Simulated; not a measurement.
Several starts with the same atoms were relaxed. SiCl3(OH). Multiplicity 1 throughout.

The numbers are results of B3LYP (VWN5)/def2-TZVP, restricted, not measurements.

```csv
,start,first stationary point,final structure,point group,ΔE (kcal/mol)
A,square pyramidal with the centre at the apex,minimum,"same bonds, tetrahedral",Cs,0.0
B,"square planar, trans Cl/Cl, Cl/O","first-order saddle (Cs; tetrahedral; against the end: another conformation, Cl–Si–O–H torsions 0/120° against 60/180°)","same bonds, tetrahedral",Cs,0.0
C,square pyramidal with the centre at the apex,minimum,"same bonds, tetrahedral",Cs,0.0
D,"trigonal monopyramidal, O at the apex",minimum,"same bonds, tetrahedral",Cs,0.0
E,"seesaw, trans Cl/Cl",minimum,"same bonds, tetrahedral",Cs,0.0
F,"square planar, trans Cl/Cl, Cl/O","first-order saddle (Cs; tetrahedral; against the end: another conformation, Cl–Si–O–H torsions 0/120° against 60/180°)","same bonds, tetrahedral",Cs,0.0
G,tetrahedral,minimum,"same bonds, tetrahedral",Cs,0.0
```

A symmetric start tends to keep its symmetry and may stop on a saddle point; such points were followed down their imaginary modes. ΔE is the electronic energy of the final structure above the lowest one found. Bonds are judged by distance (1.2 times the sum of covalent radii, 1.32 for bridging hydrogen, 1.5 where pieces are held stiffly; atoms across a flat four-ring of two O, N, S or halogen bridges, and doubly bridged s-block atoms, are not joined). These are local relaxations, not a global search.
